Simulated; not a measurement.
Pulling on the O4–H5 bond in AlFH2O (SMILES [OH][AlH][F]) (multiplicity 1 held, fragments rigid). Energies count from the point at 0.958 Å.
Geometry at that point (charge 0, multiplicity 1):
```xyz
5

Al    -0.224    -0.370     0.121
H     -1.029    -1.642     0.519
F      1.246    -0.075     0.818
O     -0.855     0.703    -1.017
H     -0.434     1.507    -1.323
```

R- and RO- levels are restricted; in cc, def2 and unpolarised 6-31G sets they are followed outwards from rest. Unrestricted levels (U-) break spin symmetry where that is lower. Active spaces are followed from a long bond inwards. Levels need not reach the same state.

Frozen-core correlation.

Programs: an electronic-structure code (Gaussian basis) for Hartree–Fock, density functionals and correlated methods.

| level | energy at R = 3.066 Å (eV) |
|---|---|
| U-HF/cc-pV(D+d)Z | 3.992 |
| R-MP2/cc-pV(D+d)Z | 6.293 |
| U-MP2/cc-pV(D+d)Z | ___ |
| R-CCSD/cc-pV(D+d)Z | 5.901 |
| U-CCSD/cc-pV(D+d)Z | 5.262 |
| CASSCF(4,3)/cc-pV(D+d)Z | ___ |
| FIC-NEVPT4(SD) on CASSCF(4,3)/cc-pV(D+d)Z | 5.283 |
| FIC-MRCISD on CASSCF(4,3)/cc-pV(D+d)Z | 5.181 |
| FIC-MRCISD+Q on CASSCF(4,3)/cc-pV(D+d)Z | 5.256 |

At this length R-CCSD (5.901 eV) ends too high, well above U-CCSD and the multireference levels: this is a failure of coupled cluster on a closed-shell reference for a nearly broken bond, not the bond's true energy.

Question: What belongs in the gaps?

Answer: 
- U-MP2/cc-pV(D+d)Z, energy at R = 3.066 Å (eV): 5.462
- CASSCF(4,3)/cc-pV(D+d)Z, energy at R = 3.066 Å (eV): 4.622

Doubts at one or more of the structures used: a spin-contaminated determinant (U-HF/cc-pV(D+d)Z, U-MP2/cc-pV(D+d)Z, U-CCSD/cc-pV(D+d)Z); a restricted determinant that unrestricted orbitals would lower (R-MP2/cc-pV(D+d)Z, R-CCSD/cc-pV(D+d)Z); other coupled-cluster roots lie near (R-CCSD/cc-pV(D+d)Z); active orbitals that take no part (CASSCF(4,3)/cc-pV(D+d)Z, FIC-NEVPT4(SD) on CASSCF(4,3)/cc-pV(D+d)Z, FIC-MRCISD on CASSCF(4,3)/cc-pV(D+d)Z, FIC-MRCISD+Q on CASSCF(4,3)/cc-pV(D+d)Z).

The program is a code for electronic structure.
